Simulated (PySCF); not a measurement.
The numbers below are computed, except where a source is named.
CH4F3GeO2Si

CH4F3GeO2Si is a small molecule (built as: C site whose three back bonds go to OGeH3, H, OSiF3), neutral, doublet. The structure, one conformer, was relaxed in the gas phase by PBE0-D3(BJ)/def2-SVP. No frequency run checks that it is a minimum.

SMILES: F[Si](F)(F)O[CH][O][GeH3]

```xyz
12

C     0.124   -1.114   -0.801
O    -0.550   -0.679    0.281
Ge   -2.081    0.288    0.113
O     1.438   -0.743   -0.785
Si    1.952    0.405    0.264
F     3.434    0.792   -0.174
F     2.012   -0.079    1.780
F     1.060    1.731    0.200
H    -0.032   -2.151   -1.130
H    -2.256    0.907    1.501
H    -1.860    1.317   -1.003
H    -3.204   -0.703   -0.230
```
Atom numbers follow the order of the file, from 1.

EPR values by unrestricted B3LYP, IGLO-III on C F O Si, def2-TZVP-core on Ge, pcH-1 on H (-core: s and p functions uncontracted, three tight s functions added).

Task: Predict g and the largest hyperfine couplings. Where does the spin sit?

Result: g = 2.0014, 2.0018, 2.0036. The spin sits on C1 (89 %, bonded to 2 O + 1 H) by Mulliken populations.
```tsv
atom	isotope	isotropic (MHz)	dipolar, principal values (MHz)
C1	13C	249.2	-73.2, -72.9, 146.1
H9	1H	36.7	-30.9, -4.7, 35.5
O4	17O	-20.6	-34.7, 16.8, 17.9
F7	19F	34.6	-8.2, -7.7, 16.0
O2	17O	-3.9	-40.6, 19.8, 20.8
Ge3	73Ge	-24.9	-2.0, 0.9, 1.0
```

Task: How do the isotropic couplings move with BHandHLYP?

Result: C1 249.2 to 293.3 MHz, H9 36.7 to 28.5 MHz, O4 -20.6 to -26.1 MHz, F7 34.6 to 26.1 MHz.

Hyperfine couplings lack scalar relativity, which matters from Cu on.

Of two timed runs behind this (inputs of 12 atoms), the shorter took 2.7 min of wall time and the longer 2.9 min, on one thread of Intel Xeon 6975P-C. The hosts were shared, so the times are rough.
